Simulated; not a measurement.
Problem. All-electron atom: the mendelevium ion Md+ in [Rn] 5f13 7s1. All-electron calculation, scalar-relativistic Kohn-Sham, Slater X-alpha with alpha = 0.84, spin-polarised, spherical densities, point nucleus; open shells are filled with parallel spins first (spin-orbit coupling, left out, can overturn this in heavy ions). Program: a radial shooting solver on a logarithmic mesh with Libxc functionals. Some entries of the table are withheld. Estimate them.

orbital,occ.,eigenvalue (hartree),r(max) (bohr)
1s up,1,-5399.033,0.006739
1s down,1,-5399.032,0.006739
2s up,1,-1049.525,0.04139
2s down,1,-1049.525,0.04139
2p up,3,-837.7215,0.03655
2p down,3,-837.7210,0.03655
3s up,1,-273.2471,0.1181
3s down,1,-273.2401,0.1181
3p up,3,-215.7222,0.1235
3p down,3,-215.7148,0.1235
3d up,5,-173.4460,0.1014
3d down,5,-173.4400,0.1014
4s up,1,-73.57980,0.2617
4s down,1,-73.57451,0.2617
4p up,3,-54.86296,0.2848
4p down,3,-54.85796,0.2848
4d up,5,-38.72812,0.2870
4d down,5,-38.72257,0.2870
4f up,7,-22.50992,0.2445
4f down,7,-22.50241,0.2445
5s up,1,-17.22384,0.5303
5s down,1,-17.20172,0.5302
5p up,3,-11.18635,0.5957
5p down,3,-11.15918,0.5955
5d up,5,-5.61606,0.6627
5d down,5,-5.58544,0.6623
6s up,1,-2.63187,1.109
6s down,1,-2.60381,1.109
6p up,3,-1.25561,(1)
6p down,3,-1.22791,(2)
5f up,7,-0.55941,0.7959
5f down,6,-0.52773,0.7955
7s up,1,-0.39763,(3)
7s down,0,-0.32033,(4)

Solution. 
(1) 6p up r(max) (bohr): 1.362
(2) 6p down r(max) (bohr): 1.362
(3) 7s up r(max) (bohr): 2.917
(4) 7s down r(max) (bohr): 2.833

The calculation behind this took 0.4 s of wall time on one thread (processor not recorded).
